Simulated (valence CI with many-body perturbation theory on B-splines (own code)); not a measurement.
# Valence orbitals of Mt⁷⁸⁺

Level of theory: valence CI with perturbative core correlation (CI+MBPT): three valence electrons over a frozen Dirac-Fock core [Ar] 3d10, radial functions for each j: 11 s, 11 p, 10 d, 8 f, 5 g, 2 h, with the one-electron correlation potential Σ1 (screened to all orders), the two-electron term Σ2, the three-electron term Σ3, Breit, model QED; selected single and double excitations, second order for the rest, scaled by the run's own slope (own B-spline code, finite nucleus).

The last digits are not significant, and no measured levels were compared; by estimate large intervals hold to a few tenths of a per cent, small ones and those within an open d or f shell to about a per cent.

These are the spectroscopic orbitals of the CI (the correlating ones are not listed), shaped by the core and the other valence electrons. h is the expectation value of the core's Dirac-Fock operator, without the valence repulsion; Σ1 is computed up to l = 3 at one energy for each symmetry, that of its lowest orbital but kept below the first core excitation, so for empty shells it is not the orbital's own correlation shift; Breit and QED include the response of the core, and the two lowest orbitals of each symmetry also the frequency dependence of Breit exchange, which makes a step in that column.

```
Orbital  h (hartree)  Σ1 (cm⁻¹)  Breit (cm⁻¹)  QED (cm⁻¹)  ⟨r⟩ (bohr)
  4s1/2      -277.97     -19561         82299       59473      0.2198
  5s1/2       -166.9      -7113         36705       27667      0.3669
  6s1/2      -111.22      -3477         19173       14930      0.5527
  7s1/2      -79.372      -1989         11420        8976      0.7760
  8s1/2      -59.468      -1251          7353        5812       1.037
  9s1/2      -46.206       -841          5012        3976       1.337
  4p1/2      -270.64     -22000        128395       13535      0.2139
  5p1/2       -163.3      -8047         57979        6296      0.3637
  6p1/2      -109.22      -3983         30195        3436      0.5512
  7p1/2      -78.151      -2293         18112        2077      0.7766
  8p1/2       -58.67      -1449         11715        1350       1.040
  9p1/2      -45.656       -976          8012         926       1.341
  4p3/2      -239.68     -15151         55316       13717      0.2437
  5p3/2      -148.53      -6264         26117        6631      0.4016
  6p3/2      -101.03      -3268         17010        3711      0.5972
  7p3/2       -73.15      -1938         10408        2282      0.8309
  8p3/2      -55.394      -1248          6829        1502       1.103
  9p3/2      -43.396       -853          4722        1041       1.412
  4d3/2      -229.47     -19040         51980       -1103      0.2297
  5d3/2      -143.57      -7576         24891        -396      0.3911
  6d3/2       -98.26      -3905         13859        -184      0.5900
  7d3/2      -71.445      -2303          8505        -100      0.8268
  8d3/2      -54.272      -1480          5593       -60.2       1.102
  4d5/2      -223.73     -16661         33810        1343      0.2370
  5d5/2      -140.72      -6593         15486         778      0.4000
  6d5/2      -96.645      -3398          8713         474      0.6007
  7d5/2       -70.44      -2007          5292         306      0.8393
  8d5/2      -53.605      -1291          3459         207       1.116
  4f5/2      -213.43     -17592         25343       -1812      0.2094
  5f5/2      -136.07      -5863         10735        -864      0.3762
  6f5/2      -94.103      -2962          5596        -482      0.5801
  7f5/2      -68.892      -1753          3340        -297      0.8217
  4f7/2      -211.56     -15775         12728        -516      0.2127
  5f7/2      -135.05      -5310          5487        -205      0.3801
  6f7/2      -93.503      -2713          2973        -105      0.5846
  7f7/2      -68.512      -1618          1802       -61.1      0.8270
  5g7/2      -132.47                     1633        -271      0.3397
  6g7/2      -92.065                     1283        -180      0.5456
  7g7/2      -67.628                      874        -120      0.7897
  5g9/2      -131.99                      387        44.5      0.3417
  6g9/2      -91.788                      307         6.2      0.5479
  7g9/2      -67.452                      200        -2.1      0.7923
  6h9/2      -91.492                                           0.4890
 6h11/2      -91.314                                           0.4906
```

Among the shells of the start configuration 4s2 4p1, Σ1 is largest in size for 4p1/2, where it is 0.037 % of h.

Lowest root of each symmetry, sizes in configuration state functions:

```
   J  Parity  Roots  Reference  Variational  Second order  Change by selected CI (cm⁻¹)  Change by second order (cm⁻¹)
 1/2    even     15         82        10633          9693                         -6522                              0
 3/2    even     21        136        18148         17474                         -4762                             -1
 5/2    even     22        150        21419         10959                         -5408                             -1
 7/2    even     16        122        20287         13037                         -6221                             -2
 9/2    even      9         84        15506         14029                         -6635                             -3
11/2    even      2         40         7482         15773                         -4452                             -4
 1/2     odd     18         76        11922         10631                         -6788                              0
 3/2     odd     27        129        21215         20355                         -5964                              0
 5/2     odd     27        139        23555         13275                         -5747                             -1
 7/2     odd     22        116        22921         15221                         -5708                             -1
 9/2     odd     14         72        18890         15349                         -3605                             -2
11/2     odd      6         38        12670         14676                         -6146                             -3
13/2     odd      2         13         5929         13582                         -5560                             -3
```

The calculation behind this took 2.1 min of wall time on one thread of Intel Xeon Platinum 8259CL (Skylake/Cascade Lake). The host was shared, so the time is rough.
